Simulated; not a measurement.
Gas-phase electronic energies from the program, PBE0-D4/def2-TZVP geometries. CCSD(T)/CBS is the MP2 limit (def2-TZVPP, def2-QZVPP) plus CCSD(T) − MP2 in def2-TZVPP, frozen cores. DFT in def2-TZVPP. For Ga, Ge outer-core shells are correlated without core-valence functions, which leaves a few kJ/mol of doubt a bond. Scalar relativity is left out up to krypton. Each species was taken in one conformer, which may not be the lowest.

Reaction (formal exchange of groups at a Ga–Ge bond): `[OH][GaH][GeH3]` + `NC(O)(F)C=S` → `[OH][GaH][CH]=S` + `N[C](O)(F)[GeH3]`

`[OH][GaH][GeH3]`:

Cartesian coordinates in Å:
```
O 1.796 -0.410 1.490
Ga 0.278 0.454 1.094
Ge -0.808 -0.036 -1.038
H 2.087 -1.025 0.814
H -0.166 1.447 2.217
H -0.922 1.232 -1.905
H -2.235 -0.573 -0.823
H -0.029 -1.088 -1.849
```

`NC(O)(F)C=S`:

Z-matrix (Å, degrees):
```
C
O 1 1.382
F 1 1.387 2 107.8
N 1 1.406 2 107.4 3 -121.8
C 1 1.521 2 110.0 3 119.1
H 2 0.963 1 107.7 3 -49.9
H 4 1.012 1 110.5 2 48.7
H 4 1.010 1 111.3 2 171.9
S 5 1.599 1 127.1 2 -123.3
H 5 1.091 1 110.7 2 56.1
```

`[OH][GaH][CH]=S`:

```xyz
7

O     0.312    1.779    0.605
Ga    0.602    0.080    0.129
C    -1.038   -0.848   -0.451
S    -0.999   -2.398   -0.892
H     1.092    2.257    0.895
H     2.024   -0.553    0.190
H    -1.994   -0.317   -0.475
```

`N[C](O)(F)[GeH3]`:

Z-matrix (Å, degrees):
```
C
O 1 1.385
F 1 1.388 2 108.0
N 1 1.425 2 116.1 3 117.5
Ge 1 2.000 2 107.3 3 -117.4
H 2 0.967 1 108.6 3 -66.0
H 4 1.015 1 111.3 2 -71.5
H 4 1.011 1 111.1 2 51.5
H 5 1.537 1 107.8 2 -75.3
H 5 1.532 1 108.0 2 165.7
H 5 1.533 1 109.6 2 44.6
```

| level | ΔE (kcal/mol) | difference from CCSD(T)/CBS |
| --- | --- | --- |
| PBE-D4 | 17.6 | 2.6 |
| PBE0-D4 | 18.1 | 3.1 |
| ωB97M-V | 16.3 | 1.3 |
| PBE | 17.7 | 2.7 |
| HF/def2-TZVPP | 16.2 | 1.2 |
| HF/def2-QZVPP | 16.1 | 1.1 |
| MP2/def2-QZVPP | 15.0 | 0.0 |
| HF/CBS(def2) | 16.1 | 1.1 |
| MP2/CBS(def2) | 14.9 | -0.1 |
| CCSD/CBS(def2) | 15.1 | 0.1 |
| CCSD(T)/CBS | 15.0 | 0 |

Largest T1 diagnostic among the species: 0.016.

In def2-TZVPP, CCSD(T) changes the Hartree–Fock value by −1.0 kcal/mol (the triples alone add −0.1 kcal/mol) and MP2 changes it by −1.1 kcal/mol.

CCSD(T)/CBS has its own doubt, a few kJ/mol and more with outer-core shells, so smaller differences from it don't rank the levels.

Wall-clock times of runs on species here (7 to 11 atoms): PBE-D4/def2-TZVPP single point (4 runs), 1.8 to 3.4 s each; PBE0-D4/def2-TZVPP single point (4 runs), 2.4 to 3.7 s each; wB97M-V/def2-TZVPP single point (4 runs), 9.6 to 14 s each; MP2/def2-QZVPP single point (4 runs), 17 to 30 s each; PBE0-D4/def2-TZVP vibrational analysis (2 runs), 76 to 87 s each; CCSD(T)/def2-TZVPP single point (4 runs), 81 s to 5.6 min each. They ran on 2 to 4 threads of Arm Neoverse V1 or Intel Xeon Platinum 8488C (where recorded). Some hosts were shared, so the times are rough. The program was a development build.
